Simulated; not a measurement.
Be+, 3 electrons, occupied as [He] 2s1 (the NIST ground configuration). All-electron calculation, Dirac Kohn-Sham, BLYP, spin-unpolarised, spherical densities, point nucleus. Program: a radial shooting solver on a logarithmic mesh with Libxc functionals.

Normalised radial functions P(r) = r R(r) (large component), r in bohr:

r	1s1/2	2s1/2
0.01706	0.2351	0.0558
0.021	0.2849	0.0676
0.02565	0.3415	0.0810
0.03158	0.4105	0.0973
0.03889	0.4908	0.1163
0.0475	0.5790	0.1370
0.05848	0.6822	0.1612
0.07142	0.7913	0.1865
0.08794	0.9123	0.2141
0.1074	1.0317	0.2407
0.1322	1.1522	0.2661
0.1615	1.2555	0.2856
0.1989	1.3383	0.2965
0.2448	1.3827	0.2929
0.2991	1.3774	0.2703
0.3682	1.3127	0.2215
0.4497	1.1915	0.1460
0.5537	1.0113	0.0363
0.6763	0.8031	-0.0967
0.8327	0.5770	-0.2548
1.017	0.3780	-0.4107
1.252	0.2129	-0.5544
1.542	0.1019	-0.6550
1.883	0.0415	-0.6882
2.318	0.0128	-0.6438
2.832	0.0031	-0.5344
3.486	0.0005	-0.3815
4.258	0.0001	-0.2346
5.243	0.0000	-0.1154
6.404	0.0000	-0.0462
7.884	0.0000	-0.0134

1s1/2: eigenvalue -118.17 eV, 0 radial nodes, <r> = 0.420 bohr, 90 % of the charge inside 0.758 bohr. 2s1/2: eigenvalue -13.639 eV, 1 radial node at r = 0.587 bohr, <r> = 2.28 bohr, 90 % of the charge inside 3.56 bohr.

Run time: the calculation behind this took 0.03 s on one thread of Arm Neoverse V2. The host was shared, so the time is rough.
